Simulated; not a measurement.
Values are calculated unless marked as measured or tabulated.
Question: Species: the curium ion Cm8+. Configuration: [Hg] 5f5 6p3. Level of theory: Dirac Kohn-Sham, exchange-only PBE, spin-unpolarised, spherical densities, finite nucleus; open shells fill j = l - 1/2 first; Fermi nuclear charge, rms radius 5.8153 fm (a radial shooting solver on a logarithmic mesh with Libxc functionals). Some entries of the table are withheld. Estimate them.

orbital,occ.,eigenvalue (eV),<1/r> (bohr^-1)
1s1/2,2,-128471.0,132.4
2s1/2,2,-24480.48,33.81
2p1/2,2,-23675.08,33.83
2p3/2,4,-18935.87,23.94
3s1/2,2,(1),12.25
3p1/2,2,-5972.345,12.17
3p3/2,4,-4868.209,9.547
3d3/2,4,-4273.068,9.451
3d5/2,6,-4054.561,8.946
4s1/2,2,-1738.169,5.256
4p1/2,2,-1565.965,5.151
4p3/2,4,-1271.802,4.252
4d3/2,4,-997.3677,4.076
4d5/2,6,-944.0459,3.899
4f5/2,6,-582.7283,3.649
4f7/2,8,-568.3234,3.582
5s1/2,2,-477.2722,2.368
5p1/2,2,-407.8458,2.259
5p3/2,4,-334.1097,1.922
5d3/2,4,-231.5185,1.711
5d5/2,6,-220.3358,1.644
6s1/2,2,-153.0159,1.061
6p1/2,2,-130.1349,0.9752
6p3/2,1,-114.3122,0.8519
5f5/2,5,-107.6702,(2)
5f7/2,0,-105.9055,(3)
6d3/2,0,-83.8470,0.7068
6d5/2,0,-81.7650,0.6870
7s1/2,0,-73.1534,0.5523

Answer: 
(1) 3s1/2 eigenvalue (eV): -6346.473
(2) 5f5/2 <1/r> (bohr^-1): 1.231
(3) 5f7/2 <1/r> (bohr^-1): 1.208

Timing: the run behind this took 0.17 s of wall time on one thread (processor not recorded).
